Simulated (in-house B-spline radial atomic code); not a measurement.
Radial electron density of Th⁷⁺, [Xe] 4f14 5d10 6s2 6p3. Method: scalar-relativistic (X2C) LDA exchange-only, spin-polarised, spherical fractional occupations, Fermi nucleus of rms radius 5.7848 fm. Calculated with a B-spline radial code for spherical atoms.

One-electron X2C: radii and densities carry no picture-change correction, so inner-shell <1/r> comes out high (for 1s by about 2 % at Z = 33, 5 % at 54, 10 % at 75, 30 % at 118) and <r> low.

Columns: r (bohr), 4πr²n(r) (electrons per bohr), bar.

```
0.000222    5.517 #
0.000276    7.288 ##
0.000343    9.552 ##
0.000426    12.44 ###
0.000529     16.1 ####
0.000657    20.73 #####
0.000816    26.52 #######
 0.00101    33.56 ########
 0.00126    42.46 ###########
 0.00156    52.74 #############
 0.00194    64.97 ################
 0.00241    78.68 ####################
   0.003    93.55 ########################
 0.00372    108.2 ###########################
 0.00462    121.7 ###############################
 0.00574    131.9 #################################
 0.00714    137.1 ###################################
 0.00886    135.9 ##################################
   0.011    128.9 ################################
  0.0137    119.1 ##############################
   0.017      113 ############################
  0.0211    117.2 ##############################
  0.0262    134.4 ##################################
  0.0326    158.8 ########################################
  0.0404    174.8 ############################################
  0.0502    169.9 ###########################################
  0.0624      149 ######################################
  0.0775    137.5 ###################################
  0.0963    151.4 ######################################
    0.12    167.7 ##########################################
   0.149    149.7 ######################################
   0.184    112.4 ############################
   0.229    101.9 ##########################
   0.285    117.6 ##############################
   0.353    108.6 ###########################
   0.439    70.47 ##################
   0.545    43.61 ###########
   0.677    36.32 #########
   0.841    29.17 #######
    1.05    17.91 #####
     1.3    10.23 ###
    1.61    5.968 ##
       2    2.808 #
    2.49   0.8051 
    3.09   0.1223 
    3.84 0.008235 
    4.77 0.0002114 
    5.92 1.675e-06
```

On this grid the curve has 4 maxima, near 0.00714, 0.0404, 0.12, 0.285 bohr.

The 6s up radial function P(r) = rR(r), positive near the nucleus:

| r (bohr) | P |
| --- | --- |
| 0.000222 | 0.0373 |
| 0.000343 | 0.04902 |
| 0.000529 | 0.06349 |
| 0.000816 | 0.08117 |
| 0.00126 | 0.102 |
| 0.00194 | 0.1245 |
| 0.003 | 0.1455 |
| 0.00462 | 0.1569 |
| 0.00714 | 0.1454 |
| 0.011 | 0.09244 |
| 0.017 | -0.01481 |
| 0.0262 | -0.1485 |
| 0.0404 | -0.2025 |
| 0.0624 | -0.03493 |
| 0.0963 | 0.2509 |
| 0.149 | 0.1413 |
| 0.229 | -0.3478 |
| 0.353 | -0.1007 |
| 0.545 | 0.5715 |
| 0.841 | -0.09256 |
| 1.3 | -0.9987 |
| 2 | -0.618 |
| 3.09 | -0.08931 |
| 4.77 | -0.001967 |

Time and hardware: the calculation behind this took 0.2 s (wall time) on one thread (processor not recorded).
